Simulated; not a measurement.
## Pulling the pair apart

The pair of CO (SMILES [C-]#[O+], atoms 1–2) and CH$_{3}$I (SMILES CI, atoms 3–7), both closed shells, in one local arrangement (a lower one may exist), relaxed at PBE0-D4/def2-TZVP:

```tsv
atom	x (Å)	y (Å)	z (Å)
C1	0.1511	-0.0647	-2.4364
O2	-0.4732	0.0642	-3.3611
C3	0.2838	-0.0446	1.2135
I4	-1.7449	0.3684	0.7187
H5	0.6662	0.8060	1.7692
H6	0.2979	-0.9468	1.8171
H7	0.8193	-0.1824	0.2790
```

CH$_{3}$I is shifted rigidly along the line between the mean atom positions of the two fragments (negative: closer). Counterpoise interaction energies in kJ/mol. Computed with an electronic-structure code (basis: def2-TZVPPD); correlated methods freeze the cores. Filled d shells of the heavier atoms are correlated. Core potentials replace the inner electrons of the atoms past krypton. The def2 sets are not built for correlating such inner shells, so the correlated values are less sure here.

| shift (Å) | PBE0-D4 | MP2 | r2SCAN-D4 |
| --- | --- | --- | --- |
| -0.37 | -4.0 | -1.3 | -2.3 |
| -0.19 | -6.4 | -4.4 | -4.9 |
| 0.00 | -7.0 | -5.4 | -5.6 |
| 0.19 | -6.7 | -5.5 | -5.4 |
| 0.44 | -5.7 | -4.8 | -4.5 |
| 0.93 | -3.7 | -3.2 | -2.8 |
| 1.85 | -1.4 | -1.3 | -1.1 |
| 3.71 | -0.2 | -0.3 | -0.2 |

(1) What does CCSD(T) give at these shifts? (Judge from chemistry; the value comes from the calculation.)

The T1 diagnostic stays at or below 0.012.

## Answers

(1) Computed: 0.6, -3.0, -4.4, -4.6, -4.2, -2.9, -1.1, -0.2 kJ/mol. For zero shift, CCSD(T) at an estimated basis limit (MP2 extrapolated from triple and quadruple zeta, plus CCSD(T) − MP2 in triple zeta) gives -5.6 kJ/mol. These are counterpoise interaction energies, counted from the two frozen fragments.

For scale, one of the runs: CCSD(T)/def2-TZVPPD, 224 basis functions, launched by `dft run in.yaml --threads 4 --pin off --events-out ev --progress --plain --max-ram 9574MiB`. Time: 94 s of wall clock on 4 CPU threads of an Intel Xeon Platinum 8488C; the host was shared. Peak host memory: 4.2 GiB.
